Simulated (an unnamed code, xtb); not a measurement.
One start, two levels: C3H9Ge (intended: SMILES C[C](C)[GeH3]), every atom displaced at random, sigma 0.40 A.

```xyz
13

C     -1.1990     0.5956     1.0382
C     -0.4730    -0.0227     0.5163
C      1.0643    -2.0141     0.4752
Ge     0.0654     0.7216    -1.3687
H     -1.8391    -0.9072     0.8285
H     -0.6600     0.8811     1.7037
H     -2.5859     1.0000    -0.1545
H      0.7091    -2.7362     0.5175
H      1.7652    -0.4753     0.4602
H      1.8120    -0.7625     1.3032
H      1.8022     0.9763    -0.7749
H      0.1874     0.3988    -2.9150
H     -0.6486     2.3447    -1.6297
```
Charge 0, spin multiplicity 2.

With GFN2-xTB in xtb the first stationary point (minimum) lies 2247.4 kJ/mol below the start; the intended bonds are there; point group C1.

**Question.** What does B3LYP (VWN5)/def2-TZVP, unrestricted in the unnamed code give from the same start?

**Answer.** A different structure: the first stationary point (very flat minimum (lowest mode 8 cm⁻¹; its symmetry is not resolved)) lies 2172.5 kJ/mol below the start; it ends as separated C3H7Ge + H2 (closest contact H8···H9 3.5 Å); point group C1.
Bond lengths (Å): C1–C2 1.520, C1–H5 1.091, C1–H6 1.093, C1–H7 1.093, C2–C3 1.301, C2–Ge4 1.978, C3–H8 1.081, Ge4–H11 1.543, Ge4–H12 1.535, Ge4–H13 1.543, H9–H10 0.745; angles (°): C2–C1–H5 111.4, C2–C1–H6 110.6, C2–C1–H7 110.6, H5–C1–H6 108.4, H5–C1–H7 108.4, H6–C1–H7 107.3, C1–C2–C3 125.0, C1–C2–Ge4 117.4, C3–C2–Ge4 117.6, C2–C3–H8 139.9, C2–Ge4–H11 109.2, C2–Ge4–H12 110.4, C2–Ge4–H13 109.2, H11–Ge4–H12 110.0 (the first ones only); closest contact between the pieces: H8···H9 3.47. GFN2-xTB: This xTB method has no spin polarisation; the multiplicity only sets the occupations.
B3LYP (VWN5): Another start of this set ends 199.9 kJ/mol lower at this level (the intended structure, SMILES C[C](C)[GeH3]; Cs).
B3LYP (VWN5): <S²> = 0.76.
B3LYP (VWN5): Which piece holds the spin is not read from the run.
B3LYP (VWN5): Distances between the pieces and their soft modes are only loosely converged. Bonds are judged by distance (1.2 times the sum of covalent radii, 1.32 for bridging hydrogen, 1.5 where pieces are held stiffly; atoms across a flat four-ring of two O, N, S or halogen bridges, and doubly bridged s-block atoms, are not joined).
